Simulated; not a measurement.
Results of a calculation; reference values are marked as such.
Species: neutral astatine. Configuration: [Xe] 4f14 5d9 6s2 6p6 (not the ground configuration).

Code: a radial shooting solver on a logarithmic mesh with Libxc functionals. Model: scalar-relativistic Kohn-Sham, PBE, spin-unpolarised, spherical densities, finite nucleus; Fermi nuclear charge, rms radius 5.5391 fm.

Energy parts (hartree):
| part | energy |
|---|---|
| total | -22858.6600 |
| kinetic | 26096.2056 |
| electron-nucleus | -57243.7024 |
| Hartree | 8699.5060 |
| exchange-correlation | -410.6691 |

Orbitals (lengths in bohr, moments of r in powers of bohr):
[
 {"orbital": "1s", "occ.": "2", "eigenvalue (hartree)": "-3522.931", "<r^2>": "0.0003253"},
 {"orbital": "2s", "occ.": "2", "eigenvalue (hartree)": "-638.9487", "<r^2>": "0.004911"},
 {"orbital": "2p", "occ.": "6", "eigenvalue (hartree)": "-543.7029", "<r^2>": "0.004236"},
 {"orbital": "3s", "occ.": "2", "eigenvalue (hartree)": "-156.0897", "<r^2>": "0.03151"},
 {"orbital": "3p", "occ.": "6", "eigenvalue (hartree)": "-129.0521", "<r^2>": "0.03293"},
 {"orbital": "3d", "occ.": "10", "eigenvalue (hartree)": "-102.6751", "<r^2>": "0.02731"},
 {"orbital": "4s", "occ.": "2", "eigenvalue (hartree)": "-36.94610", "<r^2>": "0.1489"},
 {"orbital": "4p", "occ.": "6", "eigenvalue (hartree)": "-28.08641", "<r^2>": "0.1713"},
 {"orbital": "4d", "occ.": "10", "eigenvalue (hartree)": "-18.20281", "<r^2>": "0.1903"},
 {"orbital": "4f", "occ.": "14", "eigenvalue (hartree)": "-7.38991", "<r^2>": "0.2068"},
 {"orbital": "5s", "occ.": "2", "eigenvalue (hartree)": "-7.06603", "<r^2>": "0.6922"},
 {"orbital": "5p", "occ.": "6", "eigenvalue (hartree)": "-4.49669", "<r^2>": "0.8909"},
 {"orbital": "5d", "occ.": "9", "eigenvalue (hartree)": "-1.62489", "<r^2>": "1.396"},
 {"orbital": "6s", "occ.": "2", "eigenvalue (hartree)": "-0.78032", "<r^2>": "4.071"},
 {"orbital": "6p", "occ.": "6", "eigenvalue (hartree)": "-0.28091", "<r^2>": "7.250"}
]

The highest occupied level is 6p at -7.644 eV. Summed over all electrons, <r^2> = 77.63 bohr^2, which gives a Langevin (diamagnetic) susceptibility term of -61.5 x 10^-6 cm^3/mol. The electron density at the nucleus is 3.807e+06 e/bohr^3 (large components only). The density falls to 0.001 e/bohr^3 at r = 4.61 bohr.

The calculation behind this needed 0.17 s on one thread (processor not recorded).
